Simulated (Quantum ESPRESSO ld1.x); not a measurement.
Values are calculated unless marked as measured or tabulated.
Species: Fm53+. Configuration: [Kr] 4d10 4f1 (the NIST ground configuration).

Code: ld1.x of Quantum ESPRESSO 7.5. Model: Dirac Kohn-Sham, PBEsol, spin-unpolarised, spherical densities, point nucleus; open shells are shared between the two j in proportion to 2j + 1.

Energy parts (Ry):
| part | energy |
|---|---|
| total | -65866.75 |
| kinetic | 86517.76 |
| electron-nucleus | -165355.84 |
| Hartree | 13853.90 |
| exchange-correlation | -882.57 |

Orbitals (lengths in bohr, moments of r in powers of bohr; <r^-3> diverges for s and p1/2; r(max) is where P^2 peaks):
orbital	occ.	eigenvalue (Ry)	<r>	<r^4>	<r^-3>	r(max)
1s1/2	2	-10671.3	0.01197	1.231e-07	-	0.0069
2s1/2	2	-2216.74	0.04937	0.00001595	-	0.042
2p1/2	2	-2148.46	0.03949	8.894e-06	-	0.030
2p3/2	4	-1718.19	0.05089	0.00001967	48040	0.040
3s1/2	2	-716.012	0.1284	0.0005505	-	0.120
3p1/2	2	-685.710	0.1201	0.0004592	-	0.111
3p3/2	4	-582.770	0.1398	0.0008012	12630	0.130
3d3/2	4	-537.661	0.1199	0.0004919	2258	0.100
3d5/2	6	-517.859	0.1255	0.0005721	1650	0.104
4s1/2	2	-314.146	0.2641	0.008723	-	0.260
4p1/2	2	-300.448	0.2596	0.008438	-	0.253
4p3/2	4	-267.860	0.2905	0.01297	4158	0.286
4d3/2	4	-247.412	0.2785	0.01166	741.2	0.270
4d5/2	6	-241.180	0.2867	0.01297	530.7	0.279
4f5/2	0.428571	-216.700	0.2589	0.009031	147.7	0.223
4f7/2	0.571429	-214.744	0.2625	0.009461	137.5	0.227

The highest occupied level is 4f7/2 at -2921.7 eV. For comparison, the ionisation energy in NIST's Atomic Spectra Database is 2950 eV (theoretical). In exact Kohn-Sham theory the highest level is minus the ionisation energy, but local and semilocal functionals leave it too shallow, through self-interaction and a potential that decays too fast; potentials with the right tail come closer.

Beside tabulated values, note that spin-unpolarised runs miss the spin-polarisation part of the exchange energy of open shells.

Run time: the run behind this needed 0.71 s of wall time on one thread (processor not recorded).
